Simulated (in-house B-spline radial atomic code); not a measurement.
Ionising Lr II (Lr+) with different functionals

Computed with an all-electron radial atomic-structure program (B-spline basis): four-component Dirac-Coulomb Hamiltonian, Fermi nucleus of rms radius 5.94651 fm, spin-restricted, spherical fractional occupations for the functionals. The ionisation energy is the difference of two self-consistent energies, [Rn] 5f14 7s2 → [Rn] 5f14 7s1, without Breit or QED terms; ε is the level of the shell that loses the electron (mean over j).

Hybrids are left out here: with spherical fractional occupations of an open shell their exact exchange keeps a self-interaction that integer-occupation calculations don't have.

```csv
method,rung,ΔSCF (eV),-ε(7s) (eV)
LDA VWN5,LDA,15.12,11.74
relativistic LDA,LDA,15.07,11.70
LDA PW92,LDA,15.12,11.74
LDA exchange-only,LDA,14.06,10.69
PBE,GGA,14.78,11.44
PBEsol,GGA,14.81,11.49
BLYP,GGA,14.83,11.41
RPBE,GGA,14.61,11.31
PW91,GGA,14.84,11.51
BP86,GGA,14.99,11.64
AM05,GGA,14.76,11.43
OLYP,GGA,14.36,11.05
```

Q: How do they compare with the NIST value?

A: NIST lists 14.54 eV ± 0.04 (tabulated theory, ground level to ground level). Errors run from -0.48 to +0.58 eV; RPBE is closest (+0.07 eV), but part of that can be cancellation, since the calculations leave out Breit-QED terms, spin polarisation.

Run times: 12 timed runs behind this took 3.3 to 3.9 s of wall time each (median 3.5 s), on one thread (processor not recorded).
